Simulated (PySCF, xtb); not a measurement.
CH5Ge2N, SMILES [CH]1[GeH2][GeH2][N]=1.

Harmonic wavenumbers (cm⁻¹) from GFN2-xTB (xtb) at its own minimum, in rising order: 45, 152, 188, 219, 325, 361, 413, 455, 538, 604, 640, 786, 803, 844, 1159, 1564, 1665, 1718, 1749, 1840, 2974.

Problem. What does PySCF 2.14.0 with B3LYP-D3(BJ)/def2-SVP give at its own minimum? (Estimate from the structure and the level; the computed values follow.)

Solution. 189, 249, 326, 351, 476, 519, 531, 586, 619, 682, 711, 867, 872, 879, 1259, 1620, 2070, 2089, 2100, 2117, 3015. Paired by order, the mean absolute difference is 147 cm⁻¹ and the zero-point energies are 27.2 and 31.6 kcal/mol.
